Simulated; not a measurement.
The input (input.yaml):

```yaml
crystal:
  periodic: [false, false, false]
  atoms:
    - { symbol: Sn, position_ang: [0.0, 0.0, 0.0] }
    - { symbol: Cl, position_ang: [0.0, 0.0, 2.76] }
    - { symbol: O, position_ang: [1.8483, 0.0, -0.6527] }
    - { symbol: H, position_ang: [2.1646, -0.9521, -0.7693] }
    - { symbol: O, position_ang: [-0.9232, 1.5994, -0.6527] }
    - { symbol: H, position_ang: [-1.881, 1.3686, -0.8751] }
    - { symbol: O, position_ang: [-0.9232, -1.5994, -0.6527] }
    - { symbol: H, position_ang: [-1.3778, -2.065, 0.1197] }
    - { symbol: "N", position_ang: [1.2587, 1.8982, 0.7568] }
    - { symbol: H, position_ang: [2.1152, 1.7577, 1.3652] }
    - { symbol: Si, position_ang: [0.7425, 3.5787, 0.286] }
    - { symbol: H, position_ang: [0.1514, 3.5511, -1.0487] }
    - { symbol: H, position_ang: [-0.2429, 4.0721, 1.2438] }
    - { symbol: H, position_ang: [1.9042, 4.463, 0.2848] }
    - { symbol: H, position_ang: [0.8635, 1.3022, 1.9842] }
basis:
  gaussian: { orbitals: def2-SVP }
hamiltonian:
  xc: hf
relax:
  f_tol: 0.15
  max_steps: 25
  restrain:
    - { distance: [0, 8], at: 3.3, k: 30.0 }
    - { distance: [14, 1], at: 2.57, k: 30.0 }
    - { distance: [0, 1], at: 2.41, k: 30.0 }
    - { distance: [14, 8], at: 1.06, k: 30.0 }
```

Launched with:

```bash
$ dft run input.yaml --threads 4 --pin off --max-ram 5120MiB --backend cpu --events-out ev --progress --plain --runs-dir out
```

Hardware: 4 threads of Intel(R) Xeon(R) 6975P-C (Granite Rapids), with other jobs on the host.

Q: Roughly how long does this run take, and how much memory?

A: 24 s, with a peak of 0.53 GiB, for 11 ionic steps.
